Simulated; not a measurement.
`[NH2][Al]([Cl])[CH2][SiH3]` and `[CH3][Al]([NH2])[Cl]` differ in one atom or group.

PBE0-D4/def2-TZVP geometries, multiplicity 1. Each molecule was computed in one conformer, which needn't be the lowest.

```csv
property,`[NH2][Al]([Cl])[CH2][SiH3]`
HOMO–LUMO gap (PBE0/def2-TZVPP) / eV,7.44
LUMO energy (B3LYP/def2-TZVPP) / eV,-0.52
HOMO energy (ωB97M-V/def2-TZVPP) / eV,-10.10
size of the dipole moment (PBE/def2-TZVPP) / D,1.63
HOMO–LUMO gap (B3LYP/def2-TZVPP) / eV,6.93
LUMO energy (PBE/def2-TZVPP) / eV,-1.06
```

**Question.** Give the same properties after the change, and the shifts. (An estimate is asked.)

**Answer.** Computed: 
```tsv
property	`[CH3][Al]([NH2])[Cl]`	shift
HOMO–LUMO gap (PBE0/def2-TZVPP) / eV	7.59	0.15
LUMO energy (B3LYP/def2-TZVPP) / eV	-0.31	0.21
HOMO energy (ωB97M-V/def2-TZVPP) / eV	-10.00	0.10
size of the dipole moment (PBE/def2-TZVPP) / D	2.31	0.68
HOMO–LUMO gap (B3LYP/def2-TZVPP) / eV	7.04	0.11
LUMO energy (PBE/def2-TZVPP) / eV	-0.80	0.26
```

With PBE0 the HOMO rises by 0.09 eV and the LUMO rises by 0.25 eV, so the gap widens by about 0.16 eV. PBE moves the HOMO by 0.11 eV and ωB97M-V by 0.10 eV. Dipoles are sizes alone; their direction can turn.

B3LYP here is the variant with VWN-RPA as its local correlation; programs differ in this.

Positive LUMOs are unbound, so they and the gaps depend on the basis.

Wall-clock times of runs on species here (9 to 12 atoms): PBE0-D4/def2-TZVPP single point (2 runs), 3.6 to 4.8 s each on 2 to 4 threads; B97M-V/def2-TZVPP single point, 11 s on 2 threads; PBE0-D4/def2-TZVP relaxation (2 runs), 37 to 50 s each on 2 to 4 threads; PBE0-D4/def2-TZVP vibrational analysis, 2.3 min on 2 threads. The processor was Arm Neoverse V1 (where recorded). Some hosts were shared, and the program was a development build.
